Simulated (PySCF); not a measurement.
SiHCl3, SMILES Cl[SiH](Cl)Cl. Heavy atoms are numbered as in [SiH:1]([Cl:2])([Cl:3])[Cl:4]. Hydrogens are named by the atom that carries them.

Geometry: PBE-D3(BJ)/def2-SVP. The isomer is the one that the SMILES or the coordinates give; other isomers of the formula were not compared.

Computed with PySCF with ωB97X/def2-TZVPD.

Atomic charges (e), one atom of each kind:

```csv
atom,IAO,meta-Löwdin
Si1 (SiH),…,0.91
Cl2,…,-0.27
H on Si1,…,-0.09
```

Q: Complete the blanks. (Estimate from the structure and the level; the computed values follow.)

A: 
- Si1 (SiH), IAO: 1.02
- Cl2, IAO: -0.30
- H on Si1, IAO: -0.12
